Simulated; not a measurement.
Values are calculated unless marked as measured or tabulated.
Neutral copernicium, 112 electrons, occupied as [Rn] 5f14 6d9 7s2 7p1 (a chosen configuration; the ground configuration is not known).

Code: a radial shooting solver on a logarithmic mesh with Libxc functionals. Model: scalar-relativistic Kohn-Sham, PBE, spin-polarised, spherical densities, point nucleus; open shells are filled with parallel spins first (spin-orbit coupling, left out, can overturn this in heavy ions).

Energy parts (hartree):
| part | energy |
|---|---|
| total | -47069.8514 |
| kinetic | 63574.8765 |
| electron-nucleus | -126671.2385 |
| Hartree | 16711.3056 |
| exchange-correlation | -684.7951 |

Orbitals (lengths in bohr, moments of r in powers of bohr):
\begin{tabular}{lrrr}
orbital & occ. & eigenvalue (hartree) & <r^2> \\ \hline
1s up & 1 & -7122.146 & 0.0001383 \\
1s down & 1 & -7122.145 & 0.0001383 \\
2s up & 1 & -1450.553 & 0.002015 \\
2s down & 1 & -1450.552 & 0.002015 \\
2p up & 3 & -1079.820 & 0.002131 \\
2p down & 3 & -1079.819 & 0.002131 \\
3s up & 1 & -388.3300 & 0.01317 \\
3s down & 1 & -388.3294 & 0.01317 \\
3p up & 3 & -289.6823 & 0.01601 \\
3p down & 3 & -289.6816 & 0.01601 \\
3d up & 5 & -231.7707 & 0.01369 \\
3d down & 5 & -231.7696 & 0.01369 \\
4s up & 1 & -110.7987 & 0.05892 \\
4s down & 1 & -110.7974 & 0.05892 \\
4p up & 3 & -78.98813 & 0.07544 \\
4p down & 3 & -78.98700 & 0.07544 \\
4d up & 5 & -56.95610 & 0.08142 \\
4d down & 5 & -56.95476 & 0.08142 \\
4f up & 7 & -36.49878 & 0.07363 \\
4f down & 7 & -36.49749 & 0.07363 \\
5s up & 1 & -28.70208 & 0.2275 \\
5s down & 1 & -28.69911 & 0.2275 \\
5p up & 3 & -18.15986 & 0.3089 \\
5p down & 3 & -18.15728 & 0.3089 \\
5d up & 5 & -10.14987 & 0.3970 \\
5d down & 5 & -10.14731 & 0.3969 \\
6s up & 1 & -5.22092 & 0.9472 \\
6s down & 1 & -5.21117 & 0.9454 \\
5f up & 7 & -2.82890 & 0.5855 \\
5f down & 7 & -2.82434 & 0.5843 \\
6p up & 3 & -2.41059 & 1.517 \\
6p down & 3 & -2.39278 & 1.512 \\
7s up & 1 & -0.45658 & 6.227 \\
6d up & 5 & -0.43843 & 3.340 \\
7s down & 1 & -0.42928 & 6.221 \\
6d down & 4 & -0.41354 & 3.323 \\
7p up & 1 & -0.08847 & 19.68 \\
\end{tabular}

The highest occupied level is 7p up at -2.407 eV. The density falls to 0.001 e/bohr^3 at r = 4.63 bohr.

The run behind this took 0.48 s of wall time on one thread (processor not recorded).
